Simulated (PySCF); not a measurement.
Cost of excited-state runs on SMILES C[Se]C#Cc1ncncn1, C6H5N3Se

Atom-mapped SMILES (the numbers label the heavy atoms): `[CH3:1][Se:2][C:3]#[C:4][c:5]1[n:6][cH:7][n:8][cH:9][n:10]1`; H(Xn) means a hydrogen on atom n.

PySCF with density fitting, on 1 thread of an Arm Neoverse V1, shared host. Command: `OMP_NUM_THREADS=1 python excited_run.py task.json out`

Q: How long does each of these runs take, and how much memory?
- first hyperpolarisability, CAM-B3LYP/aug-cc-pVDZ; writes grids
- excited states, wB97X-D/aug-cc-pVDZ; Tamm-Dancoff; spin-orbit couplings; 6 states; 5 triplets; quadratic response for 4 states; writes grids
- excited states, CAM-B3LYP/aug-cc-pVDZ; two-photon moments; 8 states; quadratic response for 6 states; 0 triplets

A: 
| run | level | basis functions | wall time | peak memory (GiB) |
| --- | --- | --- | --- | --- |
| first hyperpolarisability | CAM-B3LYP/aug-cc-pVDZ | 288 | 110 s | 1.3 |
| excited states | wB97X-D/aug-cc-pVDZ | 288 | 110 s | 1.2 |
| excited states | CAM-B3LYP/aug-cc-pVDZ | 288 | 2.2 min | 1.3 |

Times from a shared host are rough.
